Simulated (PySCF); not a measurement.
Ligands exchanged one at a time, In NH2-N(CH3)2. Gas-phase values, no solvent. One relaxed conformer stands for each flexible species; it need not be the lowest. Strings in code marks are SMILES.

All values below come from M06-2X/def2-TZVP // PBE0-D3(BJ)/def2-SVP (PySCF 2.14.0). All candidates: neutral, multiplicity 1. Excitations are Tamm–Dancoff values on a coarser integration grid. The basis has no diffuse functions, so Rydberg states are missing or too high.

```json
{
  "T1 excitation (TDA)": "3.54 eV",
  "HOMO": "-6.91 eV",
  "LUMO": "-0.18 eV"
}
```

### Question
Name which member has these values.
A. `[NH2][In]([NH2])[NH2]`
B. `C[N](C)[In]([NH2])[NH2]`
C. `C[N](C)[In]([NH2])[N](C)C`

### Answer
C, `C[N](C)[In]([NH2])[N](C)C`. The others give `[NH2][In]([NH2])[NH2]`: 4.38 eV, -8.18 eV, -0.20 eV; `C[N](C)[In]([NH2])[NH2]`: 3.75 eV, -7.04 eV, -0.23 eV
